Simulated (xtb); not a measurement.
xtb input (GFN-FF):

```bash
xtb mol.xyz --gfnff --opt tight --chrg 0 --uhf 1
```
mol.xyz:
```
3

Ga     0.39713029    -0.00459403     0.42121933
Cl     0.98926004     0.33117172    -1.65455401
Cl    -1.71343880    -0.32279437     0.88644818
```

Output:

```
-----------------------------------------------------------
     |                   =====================                   |
     |                           x T B                           |
     |                   =====================                   |
     |                         S. Grimme                         |
     |          Mulliken Center for Theoretical Chemistry        |
     |                    University of Bonn                     |
      -----------------------------------------------------------

   xtb is free software: you can redistribute it and/or modify it under
   the terms of the GNU Lesser General Public License as published by
   the Free Software Foundation, either version 3 of the License, or
   (at your option) any later version.

   xtb is distributed in the hope that it will be useful,
   but WITHOUT ANY WARRANTY; without even the implied warranty of
   MERCHANTABILITY or FITNESS FOR A PARTICULAR PURPOSE.  See the
   GNU Lesser General Public License for more details.

   Cite this work as:
   * C. Bannwarth, E. Caldeweyher, S. Ehlert, A. Hansen, P. Pracht,
     J. Seibert, S. Spicher, S. Grimme, WIREs Comput. Mol. Sci., 2020, 11,
     e01493. DOI: 10.1002/wcms.1493

   for GFN2-xTB:
   * C. Bannwarth, S. Ehlert and S. Grimme., J. Chem. Theory Comput., 2019,
     15, 1652-1671. DOI: 10.1021/acs.jctc.8b01176
   for GFN1-xTB:
   * S. Grimme, C. Bannwarth, P. Shushkov, J. Chem. Theory Comput., 2017,
     13, 1989-2009. DOI: 10.1021/acs.jctc.7b00118
   for GFN0-xTB:
   * P. Pracht, E. Caldeweyher, S. Ehlert, S. Grimme, ChemRxiv, 2019, preprint.
     DOI: 10.26434/chemrxiv.8326202.v1
   for GFN-FF:
   * S. Spicher and S. Grimme, Angew. Chem. Int. Ed., 2020, 59, 15665-15673.
     DOI: 10.1002/anie.202004239

   for ALPB and GBSA implicit solvation:
   * S. Ehlert, M. Stahn, S. Spicher, S. Grimme, J. Chem. Theory Comput.,
     2021, 17, 4250-4261. DOI: 10.1021/acs.jctc.1c00471

   for ddCOSMO and CPCM-X implicit solvation:
   * M. Stahn, S. Ehlert, S. Grimme, J. Phys. Chem. A,
     2023, XX, XXXX-XXXX. DOI: 10.1021/acs.jpca.3c04382

   for DFT-D4:
   * E. Caldeweyher, C. Bannwarth and S. Grimme, J. Chem. Phys., 2017,
     147, 034112. DOI: 10.1063/1.4993215
   * E. Caldeweyher, S. Ehlert, A. Hansen, H. Neugebauer, S. Spicher,
     C. Bannwarth and S. Grimme, J. Chem. Phys., 2019, 150, 154122.
     DOI: 10.1063/1.5090222
   * E. Caldeweyher, J.-M. Mewes, S. Ehlert and S. Grimme, Phys. Chem. Chem. Phys.
     2020, 22, 8499-8512. DOI: 10.1039/D0CP00502A

   for sTDA-xTB:
   * S. Grimme and C. Bannwarth, J. Chem. Phys., 2016, 145, 054103.
     DOI: 10.1063/1.4959605

   in the mass-spec context:
   * V. Asgeirsson, C. Bauer and S. Grimme, Chem. Sci., 2017, 8, 4879.
[...]
     iter. time                 ...        0 min,  0.000 sec
 * total energy  :    -0.1356492 Eh     change       -0.7547658E-06 Eh
   gradient norm :     0.0000075 Eh/α   predicted    -0.5032228E-06 ( -33.33%)
   displ. norm   :     0.0017695 α      lambda       -0.4845035E-08
   maximum displ.:     0.0012978 α      in ANC's #2, #1, #3, ...

   *** GEOMETRY OPTIMIZATION CONVERGED AFTER 10 ITERATIONS ***

------------------------------------------------------------------------
 total energy gain   :        -0.0058926 Eh       -3.6977 kcal/mol
 total RMSD          :         1.0619974 a0        0.5620 Å
 total power (kW/mol):        -1.5471095 (step)-9902.0647 (real)
------------------------------------------------------------------------

 ANCopt (total)                0 d,  0 h,  0 min,  0.002 sec
 optimizer setup                ...        0 min,  0.000 sec (  8.580%)
 model hessian                  ...        0 min,  0.000 sec ( 11.576%)
 ANC generation                 ...        0 min,  0.000 sec (  9.283%)
 coordinate transformation      ...        0 min,  0.000 sec (  4.728%)
 single point calculation       ...        0 min,  0.000 sec ( 13.037%)
 optimization log               ...        0 min,  0.000 sec ( 12.916%)
 hessian update                 ...        0 min,  0.000 sec (  1.232%)
 rational function              ...        0 min,  0.000 sec ( 14.329%)

================
 final structure:
================
3
 xtb: 6.7.1 (edcfbbe)
Ga          -0.10849602797688        0.00125508956651       -0.11507715309093
Cl           1.42676651515341        0.37293699550270       -1.56004928182516
Cl          -1.64531895717653       -0.37040876506920        1.32823993491609

 Bond Distances (Angstroems)
 ---------------------------
Ga1-Cl2=2.1408       Ga1-Cl3=2.1408       Cl2-Ga1=2.1408       Cl3-Ga1=2.1408
 Ga Cl Rav=2.1408 sigma=0.0000  Rmin=2.1408  Rmax=2.1408     2

 selected bond angles (degree)
 --------------------
Cl3-Ga1-Cl2=179.94

 selected dihedral angles (degree)
 ---------------------------------

           -------------------------------------------------
          |                Final Singlepoint                |
           -------------------------------------------------
         :::::::::::::::::::::::::::::::::::::::::::::::::::::
         ::                     SUMMARY                     ::
         :::::::::::::::::::::::::::::::::::::::::::::::::::::
         :: total energy              -0.135649177758 Eh    ::
         :: gradient norm              0.000007495938 Eh/a0 ::
         ::.................................................::
         :: bond energy               -0.139801136454 Eh    ::
         :: angle energy               0.000000005613 Eh    ::
         :: torsion energy             0.000000000000 Eh    ::
         :: repulsion energy           0.010183416277 Eh    ::
         :: electrostat energy        -0.004792867949 Eh    ::
         :: dispersion energy         -0.001238595245 Eh    ::
         :: HB energy                  0.000000000000 Eh    ::
         :: XB energy                  0.000000000000 Eh    ::
         :: bonded atm energy          0.000000000000 Eh    ::
         :: external energy            0.000000000000 Eh    ::
         :: add. restraining           0.000000000000 Eh    ::
         :: total charge               0.000000000000 e     ::
         :::::::::::::::::::::::::::::::::::::::::::::::::::::

           -------------------------------------------------
          |                Property Printout                |
           -------------------------------------------------

molecular dipole:
                 x           y           z       tot (Debye)
 q only:        0.000      -0.000       0.000       0.001
           -------------------------------------------------
          |                Geometry Summary                 |
           -------------------------------------------------

      molecular mass/u    :      140.6289412
   center of mass at/Å    :       -0.1088894       0.0012596      -0.1154944
  moments of inertia/u·Å² :        0.4547523E-04   0.3249703E+03   0.3249704E+03
rotational constants/cm⁻¹ :        0.3706992E+06   0.5187438E-01   0.5187437E-01

 * 2 selected distances

     #   Z          #   Z                                           value/Å
     1  31 Ga       2  17 Cl                                      2.1408232 (max)
     1  31 Ga       3  17 Cl                                      2.1408232 (min)

 * 1 distinct bonds (by element types)

   Z      Z             #   av. dist./Å        max./Å        min./Å
  17 Cl  31 Ga          2     2.1408232     2.1408232     2.1408232

optimized geometry written to: xtbopt.xyz

           -------------------------------------------------
          | TOTAL ENERGY               -0.135649177758 Eh   |
          | GRADIENT NORM               0.000007495938 Eh/α |
           -------------------------------------------------
########################################################################
[WARNING] Runtime exception occurred
-1- gfnff_setup: Could not read topology file.
########################################################################

------------------------------------------------------------------------
------------------------------------------------------------------------
 total:
 SCF:
 ANC optimizer:
Note: The following floating-point exceptions are signalling: IEEE_UNDERFLOW_FLAG IEEE_DENORMAL
normal termination of xtb
```
